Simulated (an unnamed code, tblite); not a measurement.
Cost and result up the ladder for Au(CO)(SMe) (C2H3AuOS) (8 atoms). Total charge 0; singlet. Geometry: PBE-D4/def2-SVP.

```tsv
atom	x (Å)	y (Å)	z (Å)
Au1	1.317	-0.248	-0.633
C2	2.260	-1.720	-1.448
O3	2.787	-2.625	-1.927
S4	0.239	1.530	0.323
C5	-1.394	0.850	0.835
H6	-1.977	0.483	-0.031
H7	-1.944	1.690	1.301
H8	-1.287	0.040	1.581
```

The unnamed code on 2 threads of AMD EPYC 7R43 on a shared host; xTB runs through tblite. Times are rough, summed over both states, and most runs start from the orbitals of an earlier one. B2PLYP/def2-TZVP serves as the yardstick here, not as an exact answer. The other state is a doublet.

In the def2 sets Au takes a core potential; there is no spin–orbit coupling. The xTB rows come from tblite. Correlated methods freeze 8 core orbitals; core or outer-core shells of Au are correlated, in sets that lack core-valence functions.

Raw xTB energies of ions are shifted by several eV.

| level | functions | wall time | vertical IE (eV) | difference from B2PLYP/def2-TZVP (eV) |
| --- | --- | --- | --- | --- |
| GFN2-xTB | 33 | – | 12.75 | 4.61 |
| GFN1-xTB | 36 | – | 13.93 | 5.79 |
| LDA (SPW92)/def2-TZVP | 188 | 5 s | 8.50 | 0.36 |
| PBE-D4/def2-TZVP | 188 | 8.6 s | 8.24 | 0.10 |
| BLYP-D4/def2-TZVP | 188 | 9.8 s | 8.13 | 0.00 |
| PBE0-D4/def2-TZVP (with forces) | 188 | 16 s | 8.16 | 0.03 |
| HF/def2-TZVP | 188 | 16 s | 6.83 | -1.30 |
| r2SCAN-D4/def2-TZVP | 188 | 19 s | 8.20 | 0.07 |
| B2PLYP/def2-TZVP | 188 | 22 s | 8.13 | 0.00 |
| ωB97M-V/def2-TZVP (with forces) | 188 | 39 s | 8.14 | 0.00 |
